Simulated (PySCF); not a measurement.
Predicted microwave data (PBE0/pcSseg-1 in PySCF (dipole) on a GFN2-xTB geometry, gas phase) for one isomer of C6H5F5O:

```
Rotational constants : A = 1458, B = 648.0, C = 592.1 MHz
Dipole components    : |μa| = 0.69 D, |μb| = 0.16 D, |μc| = 1.32 D
Inertial defect      : -272.87 u·Å²
κ                    : -0.87
```

**Question.** Which candidate fits, each taken in the one conformer that was computed?
A. `[O:1]=[C:2]([F:3])[C@:4]1([F:5])[CH2:6][C@@H:7]([C:8]([F:9])([F:10])[F:11])[CH2:12]1` with O1–C2–C4–F5 0°, C2–C4–C6–C7 -106°, C4–C6–C7–C8 -130°, C6–C7–C12–C4 11°, C2–C4–C12–C7 106°
B. `[CH2:1]=[CH:2][C@@:3]([F:4])([CH2:5][C:6]([F:7])([F:8])[F:9])[C:10](=[O:11])[F:12]` with C1–C2–C3–F4 0°, C2–C3–C5–C6 -47°, C2–C3–C10–O11 108°
C. `[CH2:1]=[C:2]([O:3]/[CH:4]=[CH:5]\[C:6]([F:7])([F:8])[F:9])[CH:10]([F:11])[F:12]` with C1–C2–O3–C4 -20°, C2–O3–C4–C5 170°, C1–C2–C10–F11 -37°

**Answer.** B. It is C=C[C@@](F)(CC(F)(F)F)C(=O)F, an asymmetric top, point group C1. The candidates at the same level (rigid rotor, commonest isotopes):

```tsv
SMILES	A (MHz)	B (MHz)	C (MHz)	μa (D)	μb (D)	μc (D)	Δ (u·Å²)	point group	rotor
C=C[C@@](F)(CC(F)(F)F)C(=O)F	1458	648.0	592.1	0.69	0.16	1.32	-272.87	C1	asymmetric top
C=C(O/C=C\C(F)(F)F)C(F)F	1980	409.4	387.1	0.34	3.25	0.58	-184.21	C1	near-prolate asymmetric top
O=C(F)[C@]1(F)C[C@@H](C(F)(F)F)C1	1999	516.1	474.9	1.03	0.96	0.00	-168.01	Cs	near-prolate asymmetric top
```

`C=C(O/C=C\C(F)(F)F)C(F)F` has B 37 % too low; `O=C(F)[C@]1(F)C[C@@H](C(F)(F)F)C1` has A 37 % too high. No structure here is proved a minimum.

Run times: 3 timed runs behind this (PBE0/pcSseg-1 NMR shielding; inputs of 17 atoms) took 62 s to 2.1 min of wall time each, on one thread of Arm Neoverse V1 (where recorded). Some hosts were shared with other jobs, which can slow a run.
